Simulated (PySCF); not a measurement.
C₅H₅In (SMILES [In+].c1cc[cH-]c1), singlet, geometry from GFN2-xTB (such geometries of metal compounds can be far from the true shape) (all electrons, no relativity); PySCF with M062X/3-21G.

A correct input:

Here is a job for PySCF.
```python
from pyscf import gto, scf, dft

mol = gto.M(
    atom='''
In    0.678884    0.066529   -0.696121
C    -0.461432   -1.123396    1.331011
C    -1.468465   -0.979072    0.362706
C    -1.744480    0.391061    0.224470
C    -0.908033    1.093527    1.107340
C    -0.115066    0.157541    1.791219
H    -0.107972   -2.058657    1.740288
H    -2.020906   -1.784503   -0.099078
H    -2.545217    0.818166   -0.361668
H    -0.956325    2.152550    1.315408
H     0.549975    0.374576    2.614488
''',
    basis='3-21g',
    charge=0,
    spin=0,
    verbose=5,
)

mf = dft.RKS(mol)
mf.xc = 'm062x'
mf.kernel()
```

It converges to -5909.94002 Eh.

Edit:
```diff
     atom='''
-In    0.678884    0.066529   -0.696121
-C    -0.461432   -1.123396    1.331011
-C    -1.468465   -0.979072    0.362706
-C    -1.744480    0.391061    0.224470
-C    -0.908033    1.093527    1.107340
-C    -0.115066    0.157541    1.791219
-H    -0.107972   -2.058657    1.740288
-H    -2.020906   -1.784503   -0.099078
-H    -2.545217    0.818166   -0.361668
-H    -0.956325    2.152550    1.315408
-H     0.549975    0.374576    2.614488
+In    0.67888364    0.06652861   -0.69612071
+C    -0.46143151   -1.12339563    1.33101063
+C    -1.46846475   -0.97907176    0.36270627
+C    -1.74447993    0.39106146    0.22447001
+C    -0.90803345    1.09352650    1.10733967
+C    -0.11506591    0.15754054    1.79121939
+H    -2.02090592   -1.78450338   -0.09907782
+H    -2.54521715    0.81816594   -0.36166782
+H    -0.95632523    2.15255020    1.31540836
+H     0.54997521    0.37457570    2.61448844
 ''',
```

Problem. What happens when this is run?

Solution. The line of atom 7 (H) was lost. The program stops before any SCF cycle: `RuntimeError: Electron number 83 and spin 0 are not consistent`.

Edit:
```diff
 mf.xc = 'm062x'
+mf.max_cycle = 2
 mf.kernel()
```

Problem. What happens when this is run?

Solution. max_cycle is too small for the SCF. The run doesn't converge: `SCF not converged.`.

Edit:
```diff
     atom='''
-In    0.678884    0.066529   -0.696121
-C    -0.461432   -1.123396    1.331011
-C    -1.468465   -0.979072    0.362706
-C    -1.744480    0.391061    0.224470
-C    -0.908033    1.093527    1.107340
-C    -0.115066    0.157541    1.791219
-H    -0.107972   -2.058657    1.740288
-H    -2.020906   -1.784503   -0.099078
-H    -2.545217    0.818166   -0.361668
-H    -0.956325    2.152550    1.315408
-H     0.549975    0.374576    2.614488
+In    0.67888364    0.06652861   -0.69612071
+C    -0.46143151   -1.12339563    1.33101063
+C    -1.46846475   -0.97907176    0.36270627
+C    -1.74447993    0.39106146    0.22447001
+C    -0.90803345    1.09352650    1.10733967
+C    -0.11506591    0.15754054    1.79121939
+H    -0.10797184   -2.05865723    1.74028790
+H    -2.02090592   -1.78450338   -0.09907782
+H    -2.54521715    0.81816594   -0.36166782
+H    -0.92252098    1.41123361    1.16976028
+H     0.54997521    0.37457570    2.61448844
 ''',
```

Problem. What does the program do after this edit?

Solution. Atom 10 was placed far too close to atom 5. The run ends without an error, but with the wrong result: -5906.96214 Eh against -5909.94002 Eh for the correct input (2.98 Eh). Signs: nuclear repulsion 496.69 Eh in place of 486.65 Eh.

Edit:
```diff
     charge=0,
-    spin=0,
+    spin=2,
 )
-mf = dft.RKS(mol)
+mf = dft.UKS(mol)
 mf.xc = 'm062x'
```

Problem. What happens when this is run?

Solution. The spin was typed as 2, another state of the same parity. The run ends without an error, but with the wrong result: -5909.79950 Eh against -5909.94002 Eh for the correct input (88.2 kcal/mol). Signs: electrons (alpha, beta) 43, 41 in place of 42, 42; <S^2> 2.00 in place of 0.00.
